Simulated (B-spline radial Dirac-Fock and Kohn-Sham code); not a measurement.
**X-ray scattering factor of Hs⁶⁹⁺**

System: the Hs⁶⁹⁺ ion, 1s2 2s2 2p6 3s2 3p6 3d10 4s2 4p6 4d3 (predicted ground configuration).

These are calculated numbers from a radial atomic solver; the model is Dirac-Fock densities. f₀ is the Fourier transform of the spherical electron density, S the Waller-Hartree incoherent function, and s = sin θ/λ. The electron scattering factor follows from the Mott-Bethe formula f_e = 0.023934 Å⁻¹·(Z − f₀)/s².

| s (Å⁻¹) | f₀ | S | f_e (Å) |
| --- | --- | --- | --- |
| 0 | 39.000 | 0.000 | – |
| 0.08 | 38.952 | 0.045 | 258.218 |
| 0.1 | 38.925 | 0.070 | 165.324 |
| 0.12 | 38.892 | 0.100 | 114.863 |
| 0.15 | 38.832 | 0.156 | 73.576 |
| 0.18 | 38.758 | 0.225 | 51.149 |
| 0.22 | 38.640 | 0.334 | 34.299 |
| 0.27 | 38.460 | 0.500 | 22.831 |
| 0.33 | 38.198 | 0.739 | 15.341 |
| 0.4 | 37.831 | 1.070 | 10.496 |
| 0.49 | 37.268 | 1.571 | 7.051 |
| 0.59 | 36.533 | 2.213 | 4.914 |
| 0.73 | 35.333 | 3.230 | 3.264 |
| 0.89 | 33.766 | 4.507 | 2.243 |
| 1.08 | 31.722 | 6.097 | 1.565 |
| 1.32 | 29.013 | 8.107 | 1.085 |
| 1.61 | 25.799 | 10.422 | 0.759 |
| 1.97 | 22.223 | 13.049 | 0.529 |
| 2.4 | 18.793 | 15.817 | 0.371 |
| 2.93 | 15.711 | 18.664 | 0.257 |
| 3.57 | 13.030 | 21.370 | 0.178 |
| 4.36 | 10.436 | 24.018 | 0.123 |
| 5.33 | 7.969 | 26.692 | 0.084 |

f₀ starts at the number of electrons, 39, and has fallen to half at s ≈ 2.31 Å⁻¹. The sum of ⟨r²⟩ over the electrons is 1.018 bohr². For an ion f_e diverges as s goes to zero, because of the net charge.
